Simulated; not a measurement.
Born–Oppenheimer molecular dynamics of C$_{2}$H$_{8}$GeO (12 atoms, charge 0, multiplicity 1). It starts at the highest image of a converged band. Of that band: Neighbouring images differ by up to 2.2 eV, so the band resolves the path poorly. A vibrational analysis at the climbing image gives one clearly imaginary mode, 1136i cm⁻¹: a first-order saddle point.

All numbers below come from RKS PBE/def2-SVP.

```yaml
ensemble: NVE (velocity Verlet)
time_step: 0.5 fs
steps_asked: 200
starting_velocities_drawn_for: 100 K
seed: 6958
```

Frames 1 fs apart, positions in Å, forces in eV/Å.

Velocities at 75 fs (Å/ps):

```
Ge 2.39 -1.15 0.59
H -131.44 -5.35 -13.95
O -4.80 3.31 -6.58
H -12.20 14.97 16.66
C 7.82 3.10 1.64
H -3.03 -27.28 6.98
H -10.67 -11.51 13.87
H -15.25 35.97 -13.18
C 0.63 -0.64 2.69
H -14.72 7.10 8.27
H -6.83 18.55 15.15
H -2.72 -31.47 -23.70
```

```xyz
12
Properties=species:S:1:pos:R:3:forces:R:3 time_fs=75 energy_less_start_eV=-1.247 T=1064
Ge -0.398 -0.010 0.383 1.74 0.62 0.67
H -0.691 0.096 1.915 -0.20 -0.19 -0.04
O 1.690 -0.016 0.495 -3.13 0.01 -0.60
H 1.759 -0.810 1.059 0.22 -0.08 0.13
C -0.919 1.726 -0.466 0.81 -0.71 -0.92
H -1.928 1.837 -0.926 -0.08 -0.20 0.73
H -0.633 2.549 0.228 -0.17 -0.12 -0.35
H -0.280 1.724 -1.392 0.12 0.42 0.49
C -0.986 -1.688 -0.498 1.00 -0.35 -0.76
H -0.706 -2.575 0.148 -0.48 0.55 -0.39
H -1.962 -1.825 -1.053 0.40 0.37 0.87
H -0.216 -1.680 -1.321 -0.24 -0.31 0.18
12
Properties=species:S:1:pos:R:3:forces:R:3 time_fs=76 energy_less_start_eV=-1.335 T=1132
Ge -0.396 -0.011 0.384 1.57 0.68 0.61
H -0.823 0.090 1.901 0.07 -0.19 -0.21
O 1.684 -0.012 0.488 -3.20 -0.18 -0.30
H 1.748 -0.795 1.076 0.27 0.07 0.01
C -0.911 1.729 -0.465 0.53 -0.94 -1.12
H -1.932 1.808 -0.916 0.01 -0.15 0.81
H -0.645 2.538 0.240 -0.13 0.11 -0.21
H -0.294 1.762 -1.403 0.21 0.36 0.51
C -0.985 -1.689 -0.495 1.27 -0.17 -1.17
H -0.723 -2.566 0.154 -0.40 0.32 -0.24
H -1.967 -1.805 -1.034 0.28 0.32 0.78
H -0.220 -1.712 -1.343 -0.50 -0.24 0.53
12
Properties=species:S:1:pos:R:3:forces:R:3 time_fs=77 energy_less_start_eV=-1.399 T=1182
Ge -0.393 -0.013 0.385 1.34 0.73 0.61
H -0.955 0.082 1.884 0.38 -0.18 -0.43
O 1.677 -0.009 0.481 -3.22 -0.38 0.02
H 1.739 -0.780 1.093 0.31 0.23 -0.14
C -0.902 1.731 -0.465 0.28 -1.13 -1.20
H -1.935 1.779 -0.897 0.07 -0.09 0.82
H -0.657 2.527 0.251 -0.09 0.31 -0.05
H -0.307 1.803 -1.409 0.30 0.28 0.45
C -0.983 -1.690 -0.494 1.49 0.11 -1.45
H -0.744 -2.553 0.159 -0.28 -0.01 0.00
H -1.970 -1.782 -1.007 0.04 0.27 0.62
H -0.229 -1.748 -1.361 -0.62 -0.15 0.74
12
Properties=species:S:1:pos:R:3:forces:R:3 time_fs=78 energy_less_start_eV=-1.440 T=1214
Ge -0.390 -0.013 0.385 1.09 0.76 0.61
H -1.082 0.072 1.864 0.70 -0.16 -0.64
O 1.667 -0.006 0.474 -3.21 -0.50 0.28
H 1.734 -0.762 1.109 0.34 0.32 -0.24
C -0.893 1.732 -0.465 0.10 -1.21 -1.11
H -1.937 1.748 -0.871 0.09 -0.04 0.76
H -0.671 2.519 0.261 -0.07 0.43 0.07
H -0.316 1.847 -1.410 0.37 0.20 0.35
C -0.979 -1.691 -0.494 1.62 0.38 -1.53
H -0.767 -2.541 0.163 -0.17 -0.34 0.27
H -1.972 -1.756 -0.975 -0.26 0.24 0.41
H -0.244 -1.784 -1.371 -0.60 -0.06 0.77
12
Properties=species:S:1:pos:R:3:forces:R:3 time_fs=79 energy_less_start_eV=-1.466 T=1234
Ge -0.387 -0.014 0.386 0.84 0.77 0.55
H -1.204 0.061 1.837 1.00 -0.13 -0.78
O 1.655 -0.003 0.468 -3.16 -0.52 0.46
H 1.731 -0.742 1.123 0.37 0.32 -0.27
C -0.885 1.732 -0.467 0.01 -1.15 -0.84
H -1.939 1.717 -0.838 0.07 0.01 0.63
H -0.685 2.515 0.271 -0.07 0.40 0.09
H -0.323 1.893 -1.409 0.40 0.12 0.23
C -0.975 -1.691 -0.495 1.56 0.54 -1.36
H -0.792 -2.532 0.170 -0.09 -0.55 0.46
H -1.976 -1.728 -0.938 -0.50 0.22 0.23
H -0.264 -1.821 -1.374 -0.44 -0.01 0.60
12
Properties=species:S:1:pos:R:3:forces:R:3 time_fs=80 energy_less_start_eV=-1.481 T=1246
Ge -0.384 -0.015 0.387 0.62 0.75 0.44
H -1.315 0.049 1.803 1.27 -0.10 -0.85
O 1.642 -0.001 0.461 -3.07 -0.44 0.53
H 1.733 -0.718 1.134 0.39 0.22 -0.21
C -0.876 1.732 -0.469 -0.01 -0.95 -0.46
H -1.940 1.686 -0.799 0.05 0.05 0.46
H -0.700 2.515 0.282 -0.09 0.25 0.02
H -0.325 1.940 -1.405 0.36 0.02 0.13
C -0.969 -1.691 -0.497 1.23 0.51 -0.92
H -0.818 -2.528 0.181 -0.05 -0.54 0.48
H -1.985 -1.697 -0.900 -0.55 0.22 0.12
H -0.289 -1.859 -1.371 -0.16 0.01 0.25
12
Properties=species:S:1:pos:R:3:forces:R:3 time_fs=81 energy_less_start_eV=-1.479 T=1243
Ge -0.381 -0.016 0.388 0.45 0.72 0.27
H -1.414 0.035 1.761 1.47 -0.07 -0.84
O 1.627 0.001 0.455 -2.95 -0.30 0.53
H 1.738 -0.692 1.143 0.41 0.07 -0.10
C -0.867 1.730 -0.471 -0.01 -0.66 -0.04
H -1.941 1.656 -0.755 0.04 0.10 0.25
H -0.715 2.517 0.294 -0.09 0.03 -0.11
H -0.324 1.988 -1.399 0.26 -0.09 0.09
C -0.962 -1.691 -0.499 0.63 0.32 -0.24
H -0.845 -2.529 0.197 -0.03 -0.30 0.32
H -2.000 -1.665 -0.860 -0.35 0.20 0.08
H -0.315 -1.896 -1.367 0.16 -0.03 -0.20
12
Properties=species:S:1:pos:R:3:forces:R:3 time_fs=82 energy_less_start_eV=-1.446 T=1218
Ge -0.378 -0.016 0.389 0.31 0.67 0.06
H -1.500 0.021 1.711 1.62 -0.03 -0.77
O 1.609 0.003 0.449 -2.79 -0.17 0.53
H 1.747 -0.666 1.151 0.42 -0.05 0.00
C -0.858 1.728 -0.474 -0.02 -0.36 0.31
H -1.941 1.627 -0.709 0.07 0.15 0.03
H -0.732 2.519 0.304 -0.06 -0.19 -0.24
H -0.320 2.034 -1.393 0.12 -0.23 0.10
C -0.955 -1.690 -0.502 -0.12 0.09 0.48
H -0.871 -2.532 0.215 0.00 0.05 0.04
H -2.017 -1.631 -0.819 0.04 0.15 0.06
H -0.339 -1.933 -1.364 0.42 -0.09 -0.62
12
Properties=species:S:1:pos:R:3:forces:R:3 time_fs=83 energy_less_start_eV=-1.387 T=1173
Ge -0.374 -0.017 0.390 0.21 0.60 -0.18
H -1.570 0.007 1.654 1.71 0.01 -0.64
O 1.591 0.005 0.444 -2.56 -0.12 0.60
H 1.760 -0.640 1.159 0.40 -0.09 0.02
C -0.849 1.726 -0.476 -0.08 -0.10 0.58
H -1.940 1.599 -0.663 0.13 0.21 -0.19
H -0.749 2.520 0.312 -0.01 -0.35 -0.30
H -0.315 2.078 -1.386 -0.05 -0.38 0.13
C -0.948 -1.690 -0.505 -0.76 -0.13 1.00
H -0.898 -2.536 0.234 0.05 0.38 -0.24
H -2.034 -1.595 -0.778 0.47 0.07 0.02
H -0.360 -1.972 -1.366 0.48 -0.11 -0.80
12
Properties=species:S:1:pos:R:3:forces:R:3 time_fs=84 energy_less_start_eV=-1.317 T=1119
Ge -0.371 -0.017 0.391 0.13 0.53 -0.45
H -1.623 -0.008 1.591 1.74 0.05 -0.46
O 1.570 0.006 0.439 -2.25 -0.16 0.76
H 1.776 -0.615 1.167 0.33 -0.03 -0.07
C -0.840 1.723 -0.478 -0.19 0.06 0.77
H -1.939 1.573 -0.618 0.21 0.27 -0.41
H -0.766 2.518 0.317 0.07 -0.41 -0.29
H -0.311 2.118 -1.378 -0.20 -0.52 0.16
C -0.941 -1.689 -0.507 -1.11 -0.32 1.15
H -0.924 -2.535 0.251 0.14 0.60 -0.44
H -2.047 -1.558 -0.736 0.81 -0.03 -0.08
H -0.376 -2.011 -1.377 0.31 -0.02 -0.64
12
Properties=species:S:1:pos:R:3:forces:R:3 time_fs=85 energy_less_start_eV=-1.245 T=1063
Ge -0.367 -0.017 0.392 0.06 0.44 -0.74
H -1.660 -0.021 1.523 1.69 0.08 -0.23
O 1.549 0.008 0.434 -1.84 -0.25 1.00
H 1.796 -0.590 1.174 0.22 0.10 -0.25
C -0.832 1.721 -0.479 -0.33 0.11 0.89
H -1.935 1.550 -0.578 0.27 0.33 -0.61
H -0.782 2.511 0.320 0.16 -0.38 -0.19
H -0.309 2.154 -1.368 -0.30 -0.64 0.14
C -0.935 -1.689 -0.508 -1.15 -0.48 0.96
H -0.949 -2.529 0.264 0.23 0.66 -0.53
H -2.052 -1.522 -0.695 0.98 -0.14 -0.23
H -0.389 -2.050 -1.393 0.01 0.17 -0.22
12
Properties=species:S:1:pos:R:3:forces:R:3 time_fs=86 energy_less_start_eV=-1.168 T=1004
Ge -0.364 -0.017 0.393 0.01 0.36 -1.06
H -1.681 -0.034 1.453 1.56 0.11 0.06
O 1.526 0.010 0.430 -1.35 -0.34 1.25
H 1.818 -0.564 1.179 0.07 0.22 -0.43
C -0.823 1.719 -0.480 -0.48 0.04 0.96
H -1.929 1.529 -0.543 0.29 0.37 -0.79
H -0.797 2.501 0.321 0.25 -0.26 -0.02
H -0.309 2.183 -1.357 -0.34 -0.71 0.06
C -0.931 -1.689 -0.508 -0.99 -0.55 0.59
H -0.971 -2.517 0.271 0.32 0.56 -0.47
H -2.048 -1.487 -0.657 0.95 -0.22 -0.40
H -0.403 -2.088 -1.411 -0.29 0.42 0.26
```

Of the whole run (100 fs, mean temperature of the second half 848 K): The conserved energy stayed within 0.12 meV per atom of its start (net change 0.06 meV per atom), so the integration is sound. The kinetic energy rose, since the run started high on the potential surface and went downhill. A run of 0.1 ps of so small a system gives no equilibrium averages. The orbitals stay closed-shell, which can raise the energy where a bond breaks towards radicals; this wasn't checked here.

The run took 2.6 min on 4 threads of Intel(R) Xeon(R) Platinum 8488C (Sapphire Rapids), on a shared host, peak memory 0.18 GiB.
